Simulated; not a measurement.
## Ligand exchange through a proton shuttle

Start structure (GaH5F2, singlet), relaxed at PBE0-D4/def2-TZVP:

```json
{"atom": "Ga1", "x (Å)": "-0.7964", "y (Å)": "-0.3075", "z (Å)": "-0.8289"}
{"atom": "H2", "x (Å)": "0.5137", "y (Å)": "0.6441", "z (Å)": "-1.0033"}
{"atom": "H3", "x (Å)": "-0.5984", "y (Å)": "-1.7713", "z (Å)": "-1.3256"}
{"atom": "H4", "x (Å)": "-2.1396", "y (Å)": "0.4689", "z (Å)": "-0.6803"}
{"atom": "H5", "x (Å)": "0.4605", "y (Å)": "-0.0929", "z (Å)": "1.4182"}
{"atom": "F6", "x (Å)": "-0.3449", "y (Å)": "-0.6037", "z (Å)": "1.2766"}
{"atom": "H7", "x (Å)": "1.2900", "y (Å)": "0.8522", "z (Å)": "0.1144"}
{"atom": "F8", "x (Å)": "1.6149", "y (Å)": "0.8104", "z (Å)": "1.0287"}
```

The step: GaH₃ + HF + HF → GaH₂F ([F][GaH2]) + HF + H₂; bonds formed: H2–H7, H5–F8; dative contacts that become bonds: Ga1–F6; bonds broken: Ga1–H2, H5–F6, H7–F8. Basis: def2-TZVPP and def2-QZVPP; cores frozen in the correlated methods. Filled d shells of the heavier atoms are correlated. The def2 sets are not built for correlating such inner shells, so the correlated values are less sure here. Extrapolation: Hartree–Fock as exp(−7.88 √X), correlation as X^−2.97. Energies below are by CCSD(T) at an estimated basis limit (MP2 extrapolated from triple and quadruple zeta, plus CCSD(T) − MP2 in triple zeta).

Q: What are the electronic barrier and the energy of the step, from the start structure to the end structure? (An estimate is asked for; the value comes from the calculation.)

A: By the calculation: Barrier 29.0 kJ/mol; step energy -53.8 kJ/mol (downhill); reverse barrier, their difference, 82.8 kJ/mol. Barrier and step energy count from the start structure, the reverse barrier from the end structure.

The saddle point: One imaginary mode of 944i cm⁻¹.
```tsv
pair	start (Å)	saddle (Å)	end (Å)
Ga1–F6	2.17	1.98	1.80
H2–H7	1.38	1.00	0.76
H5–F8	1.52	1.18	0.94
Ga1–H2	1.63	1.74	2.30
H5–F6	0.96	1.10	1.60
H7–F8	0.97	1.17	2.22
```

Zero-point energy (harmonic, PBE0-D4): ZPE is 118.9 kJ/mol at the start and 109.1 kJ/mol at the saddle, so the barrier goes from 29.0 to 19.3 kJ/mol.

No T1 diagnostic of these runs exceeds 0.013. The end structure is not quite a true minimum (one mode of 42i cm⁻¹).

Labels in which every atom is bracketed show which atoms are joined, not bond orders.

For scale, one of the runs: CCSD(T)/def2-TZVPP, 180 basis functions (an equivalent command: `dft run in.yaml --threads 4`). Hardware: 4 CPU threads, shared host. Wall time 26 s; peak host memory 1.9 GiB.
